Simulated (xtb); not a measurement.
xtb input (GFN2-xTB):

```bash
xtb mol.xyz --gfn 2 --sp --chrg 0 --uhf 0
```
mol.xyz:
```
4

O      1.36185604    -0.14860171    -0.35687594
S      0.16703457    -0.00768004     0.40478800
F     -0.63440715     1.23198408    -0.22845242
F     -0.87308190    -1.08624028    -0.17394763
```

Output:

```
           -------------------------------------------------
          |                Calculation Setup                |
           -------------------------------------------------

           -------------------------------------------------
          |                 G F N 2 - x T B                 |
           -------------------------------------------------

        Reference                      10.1021/acs.jctc.8b01176
      * Hamiltonian:
        H0-scaling (s, p, d)           1.850000    2.230000    2.230000
        zeta-weighting                 0.500000
      * Dispersion:
        s8                             2.700000
        a1                             0.520000
        a2                             5.000000
        s9                             5.000000
      * Repulsion:
        kExp                           1.500000    1.000000
        rExp                           1.000000
      * Coulomb:
        alpha                          2.000000
        third order                    shell-resolved
        anisotropic                    true
        a3                             3.000000
        a5                             4.000000
        cn-shift                       1.200000
        cn-exp                         4.000000
        max-rad                        5.000000

          ...................................................
          :                      SETUP                      :
          :.................................................:
          :  # basis functions                  22          :
          :  # atomic orbitals                  21          :
          :  # shells                            9          :
          :  # electrons                        26          :
          :  max. iterations                   250          :
          :  Hamiltonian                  GFN2-xTB          :
          :  restarted?                      false          :
          :  GBSA solvation                  false          :
          :  PC potential                    false          :
          :  electronic temp.          300.0000000     K    :
          :  accuracy                    1.0000000          :
          :  -> integral cutoff          0.2500000E+02      :
          :  -> integral neglect         0.1000000E-07      :
          :  -> SCF convergence          0.1000000E-05 Eh   :
          :  -> wf. convergence          0.1000000E-03 e    :
          :  Broyden damping             0.4000000          :
          :  net charge                          0          :
          :  unpaired electrons                  0          :
          ...................................................

 iter      E             dE          RMSdq      gap      omega  full diag
   1    -16.8373396 -0.168373E+02  0.115E+01    6.82       0.0  T
   2    -16.8490755 -0.117359E-01  0.575E+00    6.24       1.0  T
   3    -16.8516211 -0.254559E-02  0.152E+00    5.99       1.0  T
   4    -16.8522275 -0.606411E-03  0.555E-01    6.11       1.0  T
   5    -16.8522779 -0.503632E-04  0.245E-01    6.13       1.0  T
   6    -16.8522982 -0.202859E-04  0.138E-01    6.14       1.0  T
   7    -16.8523053 -0.714218E-05  0.137E-02    6.15       3.6  T
   8    -16.8523054 -0.393444E-07  0.378E-03    6.15      13.2  T
   9    -16.8523054 -0.749559E-09  0.243E-03    6.15      20.6  T
  10    -16.8523054 -0.335121E-08  0.324E-04    6.15     154.4  T
  11    -16.8523054 -0.107310E-09  0.133E-04    6.15     374.6  T

   *** convergence criteria satisfied after 11 iterations ***

         #    Occupation            Energy/Eh            Energy/eV
      -------------------------------------------------------------
         1        2.0000           -0.8683299             -23.6285
       ...           ...                  ...                  ...
         7        2.0000           -0.5630406             -15.3211
         8        2.0000           -0.5415528             -14.7364
         9        2.0000           -0.5409486             -14.7200
        10        2.0000           -0.5312461             -14.4559
        11        2.0000           -0.4973892             -13.5346
        12        2.0000           -0.4883015             -13.2874
        13        2.0000           -0.4618558             -12.5677 (HOMO)
        14                         -0.2359338              -6.4201 (LUMO)
        15                         -0.1695985              -4.6150
        16                         -0.0403993              -1.0993
        17                          0.0053414               0.1453
        18                          0.0959587               2.6112
       ...                                ...                  ...
        21                          1.1044999              30.0550
      -------------------------------------------------------------
                  HL-Gap            0.2259219 Eh            6.1476 eV
             Fermi-level           -0.3488948 Eh           -9.4939 eV

 SCC (total)                   0 d,  0 h,  0 min,  0.007 sec
 SCC setup                      ...        0 min,  0.000 sec (  2.220%)
 Dispersion                     ...        0 min,  0.000 sec (  0.570%)
 classical contributions        ...        0 min,  0.000 sec (  0.362%)
 integral evaluation            ...        0 min,  0.001 sec ( 10.047%)
 iterations                     ...        0 min,  0.002 sec ( 33.241%)
 molecular gradient             ...        0 min,  0.004 sec ( 50.064%)
 printout                       ...        0 min,  0.000 sec (  3.208%)

         :::::::::::::::::::::::::::::::::::::::::::::::::::::
         ::                     SUMMARY                     ::
         :::::::::::::::::::::::::::::::::::::::::::::::::::::
         :: total energy             -16.819238035856 Eh    ::
         :: gradient norm              0.058956977279 Eh/a0 ::
         :: HOMO-LUMO gap              6.147647921422 eV    ::
         ::.................................................::
         :: SCC energy               -16.852305316641 Eh    ::
         :: -> isotropic ES            0.044449901122 Eh    ::
         :: -> anisotropic ES          0.004034656009 Eh    ::
         :: -> anisotropic XC         -0.002939406702 Eh    ::
         :: -> dispersion             -0.001788341854 Eh    ::
         :: repulsion energy           0.033067280785 Eh    ::
         :: add. restraining           0.000000000000 Eh    ::
         :: total charge              -0.000000000000 e     ::
         :::::::::::::::::::::::::::::::::::::::::::::::::::::

           -------------------------------------------------
          |                Property Printout                |
           -------------------------------------------------

    * Orbital Energies and Occupations

         #    Occupation            Energy/Eh            Energy/eV
      -------------------------------------------------------------
         1        2.0000           -0.8683299             -23.6285
         2        2.0000           -0.8366925             -22.7676
         3        2.0000           -0.7750305             -21.0897
         4        2.0000           -0.6659023             -18.1201
         5        2.0000           -0.5863791             -15.9562
         6        2.0000           -0.5768494             -15.6969
         7        2.0000           -0.5630406             -15.3211
         8        2.0000           -0.5415528             -14.7364
         9        2.0000           -0.5409486             -14.7200
        10        2.0000           -0.5312461             -14.4559
        11        2.0000           -0.4973892             -13.5346
        12        2.0000           -0.4883015             -13.2874
        13        2.0000           -0.4618558             -12.5677 (HOMO)
Note: The following floating-point exceptions are signalling: IEEE_DENORMAL
normal termination of xtb
        14                         -0.2359338              -6.4201 (LUMO)
        15                         -0.1695985              -4.6150
        16                         -0.0403993              -1.0993
        17                          0.0053414               0.1453
        18                          0.0959587               2.6112
        19                          0.1588754               4.3232
        20                          0.6149243              16.7329
        21                          1.1044999              30.0550
      -------------------------------------------------------------
                  HL-Gap            0.2259219 Eh            6.1476 eV
             Fermi-level           -0.3488948 Eh           -9.4939 eV

     #   Z          covCN         q      C6AA      α(0)
     1   8 O        0.860    -0.551    24.950     6.697
     2  16 S        2.435     1.241   100.018    16.832
     3   9 F        0.788    -0.345    12.843     4.233
     4   9 F        0.788    -0.345    12.843     4.233

 Mol. C6AA /au·bohr⁶  :        479.867523
 Mol. C8AA /au·bohr⁸  :      14573.776063
 Mol. α(0) /au        :         31.995675

Wiberg/Mayer (AO) data.
largest (>0.10) Wiberg bond orders for each atom

 ---------------------------------------------------------------------------
     #   Z sym  total        # sym  WBO       # sym  WBO       # sym  WBO
 ---------------------------------------------------------------------------
     1   8 O    2.065 --     2 S    1.945
     2  16 S    3.892 --     1 O    1.945     3 F    0.974     4 F    0.974
     3   9 F    1.058 --     2 S    0.974
     4   9 F    1.058 --     2 S    0.974
 ---------------------------------------------------------------------------

Topologies differ in total number of bonds
Writing topology from bond orders to xtbtopo.mol

molecular dipole:
                 x           y           z       tot (Debye)
 q only:       -0.045       0.042       1.583
   full:       -0.179       0.049       1.317       3.381
molecular quadrupole (traceless):
                xx          xy          yy          xz          yz          zz
 q only:       -3.466       0.281      -1.070       1.336      -0.006       4.537
  q+dip:       -3.868       0.310      -1.086       0.854       0.053       4.953
   full:       -3.859       0.368      -0.601       1.203      -0.006       4.459

           -------------------------------------------------
          | TOTAL ENERGY              -16.819238035856 Eh   |
          | GRADIENT NORM               0.058956977279 Eh/α |
          | HOMO-LUMO GAP               6.147647921422 eV   |
           -------------------------------------------------

------------------------------------------------------------------------
------------------------------------------------------------------------
 total:
 SCF:
```
